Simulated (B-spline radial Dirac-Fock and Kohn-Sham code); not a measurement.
The computed values come from a radial finite-basis atomic code: independent-particle rates on relativistic LDA orbitals of the hole state (multipoles up to L = 3, Coulomb Auger matrix elements, transition energies from Dirac-Fock). Free neutral atoms.

Question: Order these holes by natural width, smallest first.
A. Rf K (1s)
B. Bk M5 (3d5/2)
C. Ce K (1s)
D. Nd M4 (3d3/2)
E. Sn M5 (3d5/2)

Answer: E (0.500 eV), D (0.830 eV), B (4.29 eV), C (14.8 eV), A (150 eV).
